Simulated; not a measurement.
trans-Ni(NCS)2(en)2 (C₆H₁₆N₆NiS₂). Total charge 0; triplet. Geometry PBE-D4/def2-SVP; atoms count from 1.

```xyz
31

C     0.6505    1.1086   -2.5236
C    -1.0038   -1.6980    2.0307
C     2.3655   -1.3054    1.2233
C     2.1235   -1.9348   -0.1472
C    -2.5834    1.1630   -0.4932
C    -1.7105    2.4027   -0.3091
N     1.2214    0.9023   -1.4830
N    -0.9874   -0.5146    1.8049
N     1.8833    0.0868    1.2064
N     0.6906   -1.8425   -0.4706
N    -1.7517    0.0638   -1.0093
N    -0.5920    2.0755    0.5926
Ni    0.0706    0.1177    0.0976
S    -0.2281    1.3534   -3.8726
S    -0.9482   -3.3123    2.2382
H     2.5101    0.6897    0.6549
H     1.8125    0.4625    2.1593
H     3.4424   -1.3897    1.4931
H     1.7843   -1.8638    1.9870
H     2.6804   -1.3687   -0.9223
H     2.5014   -2.9815   -0.1478
H     0.1582   -2.5512    0.0710
H     0.5353   -2.0185   -1.4707
H    -1.5550    0.2113   -2.0188
H    -2.2378   -0.8352   -0.9044
H    -3.4408    1.4073   -1.1593
H    -2.9916    0.8438    0.4881
H    -1.2876    2.6981   -1.2923
H    -2.3313    3.2510    0.0580
H    -0.9158    1.9795    1.5655
H     0.1351    2.7993    0.5533
```

Single mean-field runs in def2-TZVP are fitted with def2-universal-jkfit.

Problem. Estimate the Mulliken populations of the heavy atoms from the PBE0/def2-TZVP orbitals of the program.

Solution. 
```json
{"atom": "C1", "charge (e)": "-0.03", "spin (α − β)": "0.03", "d electrons": "–"}
{"atom": "C2", "charge (e)": "-0.03", "spin (α − β)": "0.03", "d electrons": "–"}
{"atom": "C3", "charge (e)": "-0.19", "spin (α − β)": "0.00", "d electrons": "–"}
{"atom": "C4", "charge (e)": "-0.16", "spin (α − β)": "0.00", "d electrons": "–"}
{"atom": "C5", "charge (e)": "-0.16", "spin (α − β)": "0.00", "d electrons": "–"}
{"atom": "C6", "charge (e)": "-0.19", "spin (α − β)": "0.00", "d electrons": "–"}
{"atom": "N7", "charge (e)": "-0.27", "spin (α − β)": "0.01", "d electrons": "–"}
{"atom": "N8", "charge (e)": "-0.27", "spin (α − β)": "0.01", "d electrons": "–"}
{"atom": "N9", "charge (e)": "-0.39", "spin (α − β)": "0.06", "d electrons": "–"}
{"atom": "N10", "charge (e)": "-0.41", "spin (α − β)": "0.07", "d electrons": "–"}
{"atom": "N11", "charge (e)": "-0.41", "spin (α − β)": "0.07", "d electrons": "–"}
{"atom": "N12", "charge (e)": "-0.39", "spin (α − β)": "0.06", "d electrons": "–"}
{"atom": "Ni13", "charge (e)": "0.43", "spin (α − β)": "1.61", "d electrons": "8.47"}
{"atom": "S14", "charge (e)": "-0.34", "spin (α − β)": "0.03", "d electrons": "–"}
{"atom": "S15", "charge (e)": "-0.34", "spin (α − β)": "0.03", "d electrons": "–"}
```
Mulliken values depend strongly on the basis.

Problem. Where does the spin sit?

Solution. Summed by element: C 0.06, N 0.27, Ni 1.61, S 0.06, H 0.00, of 2 unpaired in all. Largest on single atoms: Ni13 1.61, N10 0.07, N11 0.07.

Problem. And the Mayer bond orders between heavy atoms (over 0.3)?

Solution. N7–Ni13 0.37 (2.11 Å); N8–Ni13 0.37 (2.11 Å); N9–Ni13 0.42 (2.13 Å); N10–Ni13 0.40 (2.13 Å); N11–Ni13 0.40 (2.13 Å); N12–Ni13 0.42 (2.13 Å); C1–N7 2.43 (1.20 Å); C1–S14 1.77 (1.63 Å); C2–N8 2.43 (1.20 Å); C2–S15 1.77 (1.63 Å); C3–C4 1.03 (1.53 Å); C3–N9 0.97 (1.47 Å); C4–N10 0.99 (1.47 Å); C5–C6 1.03 (1.53 Å); C5–N11 0.99 (1.47 Å); C6–N12 0.97 (1.47 Å).
